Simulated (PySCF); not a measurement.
# Finite-field polarisability of Ne²⁺ (neon, charge +2)

[He] 2s2 2p4, high-spin 3P determinant. Computed with PySCF 2.14 in aug-cc-pVDZ, with the non-relativistic Hamiltonian (point nucleus). Frozen: 1s2. Energy changes in a uniform field (μhartree):

```
axis  F (au)        HF       MP2      CCSD   CCSD(T)
   x   0.015  -101.484  -101.861  -101.738  -101.823
   x    0.03  -405.935  -407.447  -406.957  -407.294
   y   0.017   -98.094  -101.010  -101.765  -101.881
   y   0.034  -392.414  -404.082  -407.104  -407.572
```

By symmetry the remaining axis equals x.

Q: Derive α along x at CCSD(T) from the two fields.

A: With ΔE = −αF²/2 − γF⁴/24, α = −(16 ΔE(F) − ΔE(2F))/(6F²) = 0.9051 bohr³.

Q: And the mean polarisability at each level?

A: The components xx, yy, zz at CCSD(T) are 0.9051, 0.7050, 0.9051, the third axis being equal by symmetry to one of the two computed. Means: HF 0.8277, MP2 0.8366, CCSD 0.8376, CCSD(T) 0.8384 bohr³.

A double-zeta set is small for polarisabilities.
